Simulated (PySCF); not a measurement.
PySCF was given this input:
```python
from pyscf import gto, scf, dft, solvent

mol = gto.M(
    atom='''
Cl    2.10612251    0.34304645    0.03192064
C     0.54917716   -0.36945412   -0.00152813
C    -0.54917716    0.36945412    0.00152813
Cl   -2.10612251   -0.34304645   -0.03192064
H     0.54621071   -1.44774732   -0.02471098
H    -0.54621071    1.44774732    0.02471098
''',
    basis='6-31g*',
    verbose=4,
)

mf = dft.RKS(mol)
mf.xc = 'pbe'
mf = mf.ddCOSMO()
mf.with_solvent.eps = 46.826
mf.kernel()
```

Problem. What does this run give for the Mulliken (on the basis functions themselves) charges in atom order, number of basis functions, total energy?

Solution. 
```
Quantity                                                                                                               Value
------------------------------------------------------------------  --------------------------------------------------------
Mulliken (on the basis functions themselves) charges in atom order  Cl1 0.01, C2 -0.25, C3 -0.25, Cl4 0.01, H5 0.24, H6 0.24
number of basis functions                                                                                                 68
total energy                                                                                                    -997.2652 Eh
```

Problem. Roughly what does it cost on one core?

Solution. around 15 core-seconds (rough).
